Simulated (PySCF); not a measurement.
A series of related molecules.

All values: PBE0/pcSseg-1 (PySCF) at GFN2-xTB geometries, gas phase, one conformer each.

Problem. Rank by the highest IAO charge on any atom, highest value first.
A. `C(=C1CC1)[SiH]1COC1`
B. `C(=C1CC1)[C@H]1CO[SiH2]1`
C. `C(=C1\C[SiH2]1)/C1COC1`
D. `C(=C1CC1)[C@H]1COC[SiH2]1`

Solution. B (+1.013 e), A (+0.855 e), D (+0.716 e), C (+0.631 e).

Problem. Rank by LUMO energy, lowest first.
A. `C(=C1\C[SiH2]1)/C1COC1`
B. `C(=C1CC1)[SiH]1COC1`
C. `C(=C1CC1)[C@H]1COC[SiH2]1`
D. `C(=C1CC1)[C@H]1CO[SiH2]1`

Solution. B (-0.82 eV), A (-0.50 eV), D (-0.23 eV), C (0.23 eV).

Problem. Rank by the lowest IAO charge on any atom, highest value first.
A. `C(=C1\C[SiH2]1)/C1COC1`
B. `C(=C1CC1)[C@H]1CO[SiH2]1`
C. `C(=C1CC1)[C@H]1COC[SiH2]1`
D. `C1[SiH](CO1)C=C1CC1`

Solution. C (-0.388 e), D (-0.461 e), A (-0.530 e), B (-0.681 e).

All values together:

```
                   SMILES   formula  μ (D)  HOMO (eV)  LUMO (eV)  lowest IAO charge (e)  highest IAO charge (e)  lowest Hirshfeld charge (e)  highest Hirshfeld charge (e)
      C(=C1CC1)[SiH]1COC1  C6H10OSi   3.41      -6.86      -0.82             -0.461 (C)             +0.855 (Si)                   -0.176 (O)                   +0.365 (Si)
   C(=C1\C[SiH2]1)/C1COC1  C6H10OSi   2.24      -7.09      -0.50             -0.530 (C)             +0.631 (Si)                   -0.183 (O)                   +0.306 (Si)
C(=C1CC1)[C@H]1COC[SiH2]1  C7H12OSi   1.31      -6.64       0.23             -0.388 (O)             +0.716 (Si)                   -0.151 (O)                   +0.338 (Si)
 C(=C1CC1)[C@H]1CO[SiH2]1  C6H10OSi   1.75      -6.71      -0.23             -0.681 (O)             +1.013 (Si)                   -0.268 (O)                   +0.425 (Si)
```

Conformers: `[CH:1](=[C:2]1[CH2:3][CH2:4]1)[SiH:5]1[CH2:6][O:7][CH2:8]1` with C2–C1–Si5–C6 -139°; `[CH:1](=[C:2]1\[CH2:3][SiH2:4]1)/[CH:5]1[CH2:6][O:7][CH2:8]1` with C2–C1–C5–C6 132°; `[CH:1](=[C:2]1[CH2:3][CH2:4]1)[C@H:5]1[CH2:6][O:7][CH2:8][SiH2:9]1` with C2–C1–C5–C6 132°, C1–C2–C3–C4 179°, C1–C5–C6–O7 159°, C5–C6–O7–C8 -53°, C6–O7–C8–Si9 41°; `[CH:1](=[C:2]1[CH2:3][CH2:4]1)[C@H:5]1[CH2:6][O:7][SiH2:8]1` with C2–C1–C5–C6 142°.

Timing: 4 timed runs behind this (PBE0/pcSseg-1 NMR shielding; inputs of 18 to 21 atoms) took 59 to 83 s of wall time each, on one thread of Arm Neoverse N1. The hosts were shared with other jobs.
